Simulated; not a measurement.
Final energies of [BH3N]+ in kcal/mol relative to the state "singlet", each level at its own relaxed geometry (unnamed code in def2-TZVP; correlated levels with the program's default frozen cores; open shells unrestricted; singlets unrestricted at PBE, unrestricted at r2SCAN, unrestricted at B3LYP (VWN5), unrestricted at PBE0, unrestricted at CCSD(T)). A star marks a level that ends at another structure (bonds, symmetry or shape) than CCSD(T). An optimiser finds the nearest stationary point, so a lower structure may exist.

The multiplicity alone is fixed; the levels may sit in different spatial states of the open shells.

CCSD(T) started from a stationary point reached with PBE0/def2-TZVP, and so inherits that basin.

The structure taken as zero, at frozen-core CCSD(T)/def2-TZVP:

```xyz
5

B      0.7740    -0.1020    -0.0189
N     -0.5343     0.0705     0.0130
H      1.9371    -0.2554    -0.0472
H     -0.9749     0.9846     0.1370
H     -1.2020    -0.6975    -0.0840
```
Charge +1, spin multiplicity 1.

| state | ends at CCSD(T) as | PBE | r2SCAN | B3LYP (VWN5) | PBE0 | CCSD(T) |
|---|---|---|---|---|---|---|
| triplet | bonds of the start, bent, 119° (Cs) | 97.5* | 91.5 | 96.9 | 94.2 | (withheld) |
| singlet | bonds of the start, linear (C2v) | 0.0 | 0.0 | 0.0 | 0.0 | 0.0 |

Task: Estimate the withheld CCSD(T) energies.

Result: 
- triplet, CCSD(T): 96.2

* triplet, PBE: same bonds, bent, 113° (C1); against CCSD(T): another conformation, H–B–N–H torsions 26/138° against 0/180°.
